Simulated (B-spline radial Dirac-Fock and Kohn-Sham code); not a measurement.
These are calculated numbers from a radial finite-basis atomic code; the model is Dirac-Fock (average of configuration) total-energy differences with a finite nucleus, the Breit interaction including its frequency dependence, and self-energy and vacuum-polarisation corrections. Free neutral atoms.

Q: Order these X-ray lines by photon energy, lowest first.
A. Hg Lα1
B. Lu Lγ1
C. Th Lγ6
D. Th Lγ4
E. Kr Kβ2''
F. Hg Lγ2

A: A (9987.5 eV), B (10141.4 eV), F (14163.5 eV), E (14312.5 eV), C (19598.3 eV), D (20288.2 eV).
